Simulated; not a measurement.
Ho II, 66 electrons, occupied as [Xe] 4f11 7f1 (not the ground configuration).

All-electron calculation, scalar-relativistic Kohn-Sham, SCAN, spin-polarised, spherical densities, finite nucleus; open shells are filled with parallel spins first (spin-orbit coupling, left out, can overturn this in heavy ions); meta-GGA in the generalised Kohn-Sham scheme; Fermi nuclear charge, rms radius 5.2022 fm. Program: a radial shooting solver on a logarithmic mesh with Libxc functionals.

Energy parts (hartree):
total: -12616.5309
kinetic: 13642.9357
electron-nucleus: -30887.1084
Hartree: 4898.8408
exchange-correlation: -271.1990

Orbitals (lengths in bohr, moments of r in powers of bohr):
orbital  occ.  eigenvalue (hartree)      <r^4>
1s down     1             -2042.490  9.265e-07
1s up       1             -2042.490  9.265e-07
2s up       1             -342.8760  0.0001446
2s down     1             -342.8737  0.0001446
2p up       3             -303.6620  0.0001096
2p down     3             -303.6603  0.0001096
3s up       1             -77.32640   0.005475
3s down     1             -77.27254   0.005464
3p up       3             -65.25928   0.005790
3p down     3             -65.20349   0.005776
3d up       5             -49.94608   0.004584
3d down     5             -49.90072   0.004569
4s up       1             -15.85075     0.1338
4s down     1             -15.73144     0.1343
4p up       3             -11.86038     0.1767
4p down     3             -11.74219     0.1777
4d up       5              -6.45940     0.2782
4d down     5              -6.34066     0.2822
5s up       1              -2.36336      4.936
5s down     1              -2.33965      5.136
5p up       3              -1.43906      10.32
5p down     3              -1.42224      10.58
4f up       7              -0.62092      2.671
4f down     4              -0.51156      3.569
7f up       1              -0.04661     498900

The highest occupied level is 7f up at -1.268 eV. The electron density at the nucleus is 8.47e+05 e/bohr^3 (large components only). The spin density at the nucleus is 3.37 e/bohr^3 (1s 0.02, 2s -0.95, 3s -12.36, 4s 4.90, 5s 11.76).

Timing: the run behind this needed 0.3 s (wall time) on one thread (processor not recorded).
